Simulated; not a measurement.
Reactions of C4H8Sn, SMILES `CC1=C[CH]1[SnH3]`.

Calculated with an electronic-structure code (gas phase, PBE0-D4/def2-TZVP geometries, no zero-point term in ΔE). CBS: MP2 limit from def2 TZ/QZ plus the TZ coupled-cluster correction, frozen cores. This one scheme is used for every species, atoms too. Functionals use def2-TZVPP. Open shells (•) are unrestricted, without spin–orbit coupling. Spin–orbit coupling would lower the free atoms: a little for C; strongly for Sn. Elements past krypton have def2 core potentials. Bonds to Sn are less sure, by a few kJ/mol each and by 10 to 20 or more in all where they break to atoms, as the def2 sets lack core-valence functions. Each species was taken in one conformer, which may not be the lowest.

```json
{"reaction": "`CC1=C[CH]1[SnH3]` → `C#C[CH](C)[SnH3]`", "ωB97M-V (kcal/mol)": "-16.8", "PBE0-D4 (kcal/mol)": "-13.0", "CCSD(T)/CBS(def2) (kcal/mol)": "-19.1"}
{"reaction": "`CC1=C[CH]1[SnH3]` + `CBC` → `C[B](C)[SnH3]` + `CC1=CC1`", "ωB97M-V (kcal/mol)": "-4.7", "PBE0-D4 (kcal/mol)": "-5.8", "CCSD(T)/CBS(def2) (kcal/mol)": "-4.7"}
{"reaction": "`CC1=C[CH]1[SnH3]` → 4 C• + 8 H• + Sn•", "ωB97M-V (kcal/mol)": "1125.1", "PBE0-D4 (kcal/mol)": "1132.1", "CCSD(T)/CBS(def2) (kcal/mol)": "1124.1"}
{"reaction": "`CC1=C[CH]1[SnH3]` + `C=N` → `C=[N][SnH3]` + `CC1=CC1`", "ωB97M-V (kcal/mol)": "-3.7", "PBE0-D4 (kcal/mol)": "-3.2", "CCSD(T)/CBS(def2) (kcal/mol)": "-3.1"}
{"reaction": "`CC1=C[CH]1[SnH3]` + `F[Si](F)(F)F` → `F[Si](F)(F)[SnH3]` + `CC1=CC1F`", "ωB97M-V (kcal/mol)": "33.7", "PBE0-D4 (kcal/mol)": "31.3", "CCSD(T)/CBS(def2) (kcal/mol)": "38.4"}
{"reaction": "`CC1=C[CH]1[SnH3]` + `N=CS` → `N=C[S][SnH3]` + `CC1=CC1`", "ωB97M-V (kcal/mol)": "-19.1", "PBE0-D4 (kcal/mol)": "-19.9", "CCSD(T)/CBS(def2) (kcal/mol)": "-19.3"}
{"reaction": "`CC1=C[CH]1[SnH3]` + H–F → `CC1=CC1F` + `[SnH4]`", "ωB97M-V (kcal/mol)": "1.7", "PBE0-D4 (kcal/mol)": "2.8", "CCSD(T)/CBS(def2) (kcal/mol)": "7.5"}
{"reaction": "`CC1=C[CH]1[SnH3]` + `CSC` → `C[S][SnH3]` + `CC1=CC1C`", "ωB97M-V (kcal/mol)": "-21.7", "PBE0-D4 (kcal/mol)": "-22.1", "CCSD(T)/CBS(def2) (kcal/mol)": "-21.5"}
{"reaction": "`CC1=C[CH]1[SnH3]` → `[SnH3][CH2]C1=CC1`", "ωB97M-V (kcal/mol)": "-2.5", "PBE0-D4 (kcal/mol)": "-2.7", "CCSD(T)/CBS(def2) (kcal/mol)": "-2.5"}
{"reaction": "`CC1=C[CH]1[SnH3]` + H₂ → `CC1=CC1` + `[SnH4]`", "ωB97M-V (kcal/mol)": "-11.9", "PBE0-D4 (kcal/mol)": "-11.5", "CCSD(T)/CBS(def2) (kcal/mol)": "-9.0"}
```

Largest T1 diagnostic: 0.015, for `N=C[S][SnH3]`.

Wall times of runs on species here (2 to 13 atoms): PBE0-D4/def2-TZVPP single point (19 runs), 0.05 to 4.6 s each on 2 to 4 threads, plus one NVIDIA H100 GPU for 3 of the runs; wB97M-V/def2-TZVPP single point (19 runs), 0.15 to 19 s each on 2 to 4 threads, plus one NVIDIA H100 GPU for 3 of the runs; PBE0-D4/def2-TZVP relaxation (19 runs), 0.15 to 53 s each on 2 to 4 threads, plus one NVIDIA H100 GPU for 3 of the runs; PBE0-D4/def2-TZVP vibrational analysis (12 runs), 0.15 s to 2.9 min each on 2 to 4 threads. They ran on various AMD EPYC and Arm Neoverse processors (where recorded). Some hosts and some GPUs were shared, and the program was a development build.
